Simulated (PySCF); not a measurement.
Isomers of C5H9BO2, from PySCF 2.14.0, PBE0-D3(BJ)/def2-SVP geometry optimisation, gas phase. One conformer each, no zero-point energy, no frequencies.

Problem. Which is lowest in electronic energy at this level?
A. BMe2(malonaldehydate) (`CB1(C)OC=CC=O->1`): A = 3180, B = 1862, C = 1665 MHz, dipole 3.87 D
B. `[CH3:1][C@@H:2]1[CH2:3]/[C:4]1=[CH:5]\[B:6]([OH:7])[OH:8]` with C5–B6–O7–H 180°, C5–B6–O8–H 0°: A = 4985, B = 998.9, C = 881.5 MHz, dipole 2.01 D
C. `[CH3:1][B:2]([CH3:3])[C@H:4]1[CH2:5][O:6][C:7]1=[O:8]` with C1–B2–C4–C5 -160°: A = 2988, B = 1665, C = 1175 MHz, dipole 4.14 D
D. `[CH2:1]=[CH:2][CH2:3][C@@H:4]1[CH2:5][O:6][BH:7][O:8]1` with C1–C2–C3–C4 -113°, C2–C3–C4–C5 -67°: A = 5781, B = 1160, C = 1029 MHz, dipole 2.30 D

Solution. B. That is `C[C@@H]1C/C1=C\B(O)O`, 3.4 kcal/mol below the next.

```json
{"SMILES": "C[C@@H]1C/C1=C\\B(O)O", "mapped SMILES": "[CH3:1][C@@H:2]1[CH2:3]/[C:4]1=[CH:5]\\[B:6]([OH:7])[OH:8]", "E (Eh)": "-370.62223", "relative (kcal/mol)": "0.0", "relative (kJ/mol)": "0.0", "dipole (D)": "2.01"}
{"SMILES": "C=CC[C@@H]1COBO1", "mapped SMILES": "[CH2:1]=[CH:2][CH2:3][C@@H:4]1[CH2:5][O:6][BH:7][O:8]1", "E (Eh)": "-370.61675", "relative (kcal/mol)": "3.4", "relative (kJ/mol)": "14.4", "dipole (D)": "2.30"}
{"SMILES": "CB1(C)OC=CC=O->1", "mapped SMILES": "–", "E (Eh)": "-370.61297", "relative (kcal/mol)": "5.8", "relative (kJ/mol)": "24.3", "dipole (D)": "3.87"}
{"SMILES": "CB(C)[C@H]1COC1=O", "mapped SMILES": "[CH3:1][B:2]([CH3:3])[C@H:4]1[CH2:5][O:6][C:7]1=[O:8]", "E (Eh)": "-370.56356", "relative (kcal/mol)": "36.8", "relative (kJ/mol)": "154.0", "dipole (D)": "4.14"}
```

As drawn, the lowest has a three-membered ring, an O–H bond and a B–O bond, which the highest lacks; the highest has a four-membered ring, a C=O bond and a C(=O)–O unit, which the lowest lacks.

Cost: 4 timed runs behind this (PBE0-D3(BJ)/def2-SVP geometry optimisation; inputs of 17 atoms) took 2.1 to 2.8 min of wall time each, on one thread of Arm Neoverse N1 or Intel Xeon 6975P-C (where recorded). Some hosts were shared with other jobs, which can slow a run.
